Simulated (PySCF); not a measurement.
Highest occupied level (eV) of eight silicon and germanium compounds: PBE beside PBE0, computed with PySCF for isolated molecules in the bases named; differences from unrounded values. The eight are the first of their class met in an unordered collection, after screening for sound electronic states; none was chosen by its value. Each molecule has one DFT geometry for both levels.

```csv
molecule,basis,PBE0
"1-fluorosilolane (C₄H₉FSi), SMILES F[SiH]1CCCC1",def2-TZVP,-8.12
"Si(H)(F)(OMe)(NH2) (CH6FNOSi), SMILES CO[SiH](N)F",def2-TZVP,-7.96
"C4H7FSi, SMILES C=C=C[Si@H](C)F",def2-TZVP,-7.63
"CH₇FO₂Si₂, SMILES O[Si](O)(F)C[SiH3]",def2-TZVP,-8.84
"CH₁₀FNSi₃, SMILES C[Si@H](N[SiH3])[SiH2]F",def2-TZVP,-7.27
"C₃H₇ClOSi, SMILES C(CC=O)[SiH2]Cl",def2-TZVP,-8.17
"C₃H₅FSi, SMILES [SiH3]C=C=CF",def2-TZVP,-7.28
"CH₇F₂NSi₂, SMILES N[Si@H](F)C[SiH2]F",def2-TZVP,-8.00
```

Q: Estimate the PBE values and say how PBE differs from PBE0 over the set. (An estimate is asked for; the answer gives what the named calculation found.)

A: 
```csv
molecule,PBE,difference
"1-fluorosilolane (C₄H₉FSi), SMILES F[SiH]1CCCC1",-6.82,1.30
"Si(H)(F)(OMe)(NH2) (CH6FNOSi), SMILES CO[SiH](N)F",-6.44,1.52
"C4H7FSi, SMILES C=C=C[Si@H](C)F",-6.46,1.17
"CH₇FO₂Si₂, SMILES O[Si](O)(F)C[SiH3]",-7.41,1.42
"CH₁₀FNSi₃, SMILES C[Si@H](N[SiH3])[SiH2]F",-6.00,1.27
"C₃H₇ClOSi, SMILES C(CC=O)[SiH2]Cl",-6.64,1.53
"C₃H₅FSi, SMILES [SiH3]C=C=CF",-6.05,1.23
"CH₇F₂NSi₂, SMILES N[Si@H](F)C[SiH2]F",-6.53,1.47
```
PBE lies below PBE0 in 0 and above it in 8 of the eight; the mean signed difference is 1.36 and the largest 1.53 eV.
